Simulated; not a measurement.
Reactions of CH5GaO (`C[O][GaH2]`).

Gas-phase electronic energies from the program, PBE0-D4/def2-TZVP geometries. CBS: MP2 limit from def2 TZ/QZ plus the TZ coupled-cluster correction, frozen cores. This one scheme is used for every species, atoms too. DFT in def2-TZVPP. Open shells (•) are unrestricted, without spin–orbit coupling. Spin–orbit coupling would lower the free atoms: a little for Cl. For Ga, Ge, Se outer-core shells are correlated without core-valence functions, so the limit isn't a true one: a few kJ/mol of doubt a bond, and 10 to 20 or more in all where bonds break to atoms. Scalar relativity is left out up to krypton. Each species was taken in one conformer, which may not be the lowest.

```
                                                     reaction  CCSD(T)/CBS(def2) (kJ/mol)
                    `C[O][GaH2]` + H₂O → `[OH][GaH2]` + CH₃OH                           ?
                      `C[O][GaH2]` + Cl• → `C[O][GaH]`• + HCl                         -88
           `C[O][GaH2]` + `NC1CO1` → `[GaH2][CH]1CO1` + `CON`                           ?
                `C[O][GaH2]` + `CCN` → `CC[NH][GaH2]` + CH₃OH                           6
   `C[O][GaH2]` + `[CH3][GeH3]` → `[GaH2][CH2][GeH3]` + CH₃OH                          67
`C[O][GaH2]` + `O=C(S)C[SeH]` → `O=[C](S)[GaH2]` + `COC[SeH]`                         127
```

Problem. Fill in the missing values. (Best estimate.)

Solution. The calculation gave: `C[O][GaH2]` + H₂O → `[OH][GaH2]` + CH₃OH: +0.5 kJ/mol; `C[O][GaH2]` + `NC1CO1` → `[GaH2][CH]1CO1` + `CON`: +266.2 kJ/mol.

Largest T1 diagnostic: 0.018, for `C[O][GaH]`•.

Wall-clock times of runs on species here (2 to 12 atoms): PBE0-D4/def2-TZVPP single point (16 runs), 0.2 to 6 s each; PBE0-D4/def2-TZVP vibrational analysis (14 runs), 0.8 s to 5.7 min each. They ran on 2 to 4 threads of various AMD EPYC, Arm Neoverse and Intel Xeon processors (where recorded). Some hosts were shared, so the times are rough. The program was a development build.
